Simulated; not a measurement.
Species: Np+. Configuration: [Rn] 5f5 7f1 (not the ground configuration). Method: Dirac Kohn-Sham, PBEsol, spin-unpolarised, spherical densities, finite nucleus; open shells are shared between the two j in proportion to 2j + 1; Fermi nuclear charge, rms radius 5.7436 fm; computed with a radial shooting solver on a logarithmic mesh with Libxc functionals.

Normalised radial functions P(r) = r R(r) (large component), r in bohr:

r,6s1/2,6p1/2
0.0009263,0.0649,0.0104
0.001105,0.0723,0.0122
0.001328,0.0807,0.0145
0.001596,0.0894,0.0172
0.001903,0.0980,0.0204
0.002288,0.1070,0.0245
0.002728,0.1151,0.0292
0.003279,0.1225,0.0351
0.00391,0.1280,0.0421
0.0047,0.1310,0.0509
0.005649,0.1300,0.0615
0.006736,0.1240,0.0736
0.008097,0.1110,0.0882
0.009655,0.0908,0.1040
0.01161,0.0604,0.1220
0.01395,0.0204,0.1405
0.01663,-0.0261,0.1567
0.01999,-0.0798,0.1695
0.02384,-0.1306,0.1739
0.02866,-0.1741,0.1653
0.03445,-0.1957,0.1381
0.04108,-0.1842,0.0907
0.04938,-0.1297,0.0184
0.05888,-0.0368,-0.0668
0.07077,0.0881,-0.1573
0.08439,0.2031,-0.2220
0.1014,0.2724,-0.2375
0.1219,0.2444,-0.1756
0.1454,0.1101,-0.0427
0.1748,-0.1075,0.1387
0.2084,-0.3041,0.2870
0.2505,-0.3829,0.3339
0.3011,-0.2555,0.2184
0.3591,0.0342,-0.0237
0.4316,0.3730,-0.3113
0.5146,0.5523,-0.4835
0.6186,0.4544,-0.4431
0.7377,0.0953,-0.1783
0.8867,-0.4043,0.2388
1.066,-0.8188,0.6389
1.271,-0.9982,0.8779
1.528,-0.9398,0.9239
1.822,-0.7271,0.8019
2.19,-0.4592,0.5819
2.632,-0.2375,0.3547
3.138,-0.1032,0.1858
3.772,-0.0341,0.0776
4.498,-0.0091,0.0271
5.407,-0.0017,0.0069
6.5,-0.0002,0.0013
7.75,0.0000,0.0002
9.316,0.0000,0.0000
11.11,0.0000,0.0000
13.35,0.0000,0.0000
15.92,0.0000,0.0000
19.14,0.0000,0.0000
23.01,0.0000,0.0000
27.43,0.0000,0.0000
32.97,0.0000,0.0000
39.32,0.0000,0.0000
47.26,0.0000,0.0000

6s1/2: eigenvalue -57.707 eV, 5 radial nodes at r = 0.0151, 0.0623, 0.160, 0.353, 0.765 bohr, <r> = 1.45 bohr, 90 % of the charge inside 2.07 bohr. 6p1/2: eigenvalue -39.690 eV, 4 radial nodes at r = 0.0514, 0.152, 0.354, 0.801 bohr, <r> = 1.63 bohr, 90 % of the charge inside 2.35 bohr.

The calculation behind this took 0.26 s on one thread (processor not recorded).
